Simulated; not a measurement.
Th XIX, 72 electrons, occupied as [Xe] 4f14 5d4 (the NIST ground configuration).

All-electron calculation, scalar-relativistic Kohn-Sham, Wu-Cohen GGA, spin-polarised, spherical densities, finite nucleus; open shells are filled with parallel spins first (spin-orbit coupling, left out, can overturn this in heavy ions); Fermi nuclear charge, rms radius 5.7848 fm. Program: a radial shooting solver on a logarithmic mesh with Libxc functionals.

Energy parts (eV):
part                       energy
total                  -716302.76
kinetic                 834418.54
electron-nucleus      -1779925.69
Hartree                 241129.69
exchange-correlation    -11925.31

Orbitals (lengths in bohr, moments of r in powers of bohr):
1s up: occ. 1; eigenvalue (eV) -110268.9; <r^2> 0.0002787
1s down: occ. 1; eigenvalue (eV) -110268.9; <r^2> 0.0002787
2s up: occ. 1; eigenvalue (eV) -20748.02; <r^2> 0.004174
2s down: occ. 1; eigenvalue (eV) -20747.06; <r^2> 0.004174
2p up: occ. 3; eigenvalue (eV) -17437.76; <r^2> 0.003688
2p down: occ. 3; eigenvalue (eV) -17436.94; <r^2> 0.003688
3s up: occ. 1; eigenvalue (eV) -5468.170; <r^2> 0.02672
3s down: occ. 1; eigenvalue (eV) -5467.742; <r^2> 0.02671
3p up: occ. 3; eigenvalue (eV) -4543.132; <r^2> 0.02840
3p down: occ. 3; eigenvalue (eV) -4542.669; <r^2> 0.02840
3d up: occ. 5; eigenvalue (eV) -3710.753; <r^2> 0.02360
3d down: occ. 5; eigenvalue (eV) -3710.029; <r^2> 0.02360
4s up: occ. 1; eigenvalue (eV) -1637.217; <r^2> 0.1237
4s down: occ. 1; eigenvalue (eV) -1636.295; <r^2> 0.1237
4p up: occ. 3; eigenvalue (eV) -1333.677; <r^2> 0.1433
4p down: occ. 3; eigenvalue (eV) -1332.783; <r^2> 0.1433
4d up: occ. 5; eigenvalue (eV) -1018.267; <r^2> 0.1564
4d down: occ. 5; eigenvalue (eV) -1017.210; <r^2> 0.1561
4f up: occ. 7; eigenvalue (eV) -680.7827; <r^2> 0.1566
4f down: occ. 7; eigenvalue (eV) -679.6244; <r^2> 0.1559
5s up: occ. 1; eigenvalue (eV) -618.3161; <r^2> 0.5100
5s down: occ. 1; eigenvalue (eV) -613.5456; <r^2> 0.5071
5p up: occ. 3; eigenvalue (eV) -519.8115; <r^2> 0.6197
5p down: occ. 3; eigenvalue (eV) -514.3601; <r^2> 0.6173
5d up: occ. 4; eigenvalue (eV) -410.0074; <r^2> 0.7755
5d down: occ. 0; eigenvalue (eV) -404.2394; <r^2> 0.7759

The highest occupied level is 5d up at -410.01 eV. The electron density at the nucleus is 5.723e+06 e/bohr^3 (large components only). Spin moment in Bohr magnetons: 4. For comparison, the ionisation energy in NIST's Atomic Spectra Database is 424 eV (theoretical). In exact Kohn-Sham theory the highest level is minus the ionisation energy, but local and semilocal functionals leave it too shallow, through self-interaction and a potential that decays too fast; potentials with the right tail come closer. The density falls to 0.001 e/bohr^3 at r = 1.85 bohr. The spin density at the nucleus is -78.22 e/bohr^3 (1s -2.18, 2s -16.11, 3s 0.84, 4s 12.92, 5s -73.70). Summed over all electrons, <r^2> = 13.18 bohr^2, which gives a Langevin (diamagnetic) susceptibility term of -10.4 x 10^-6 cm^3/mol.

Run on one thread of a shared host, so times are rough (Intel(R) Xeon(R) Platinum 8488C): 0.27 s of CPU time, 0.29 s wall, 15 iterations on 2189 mesh points.
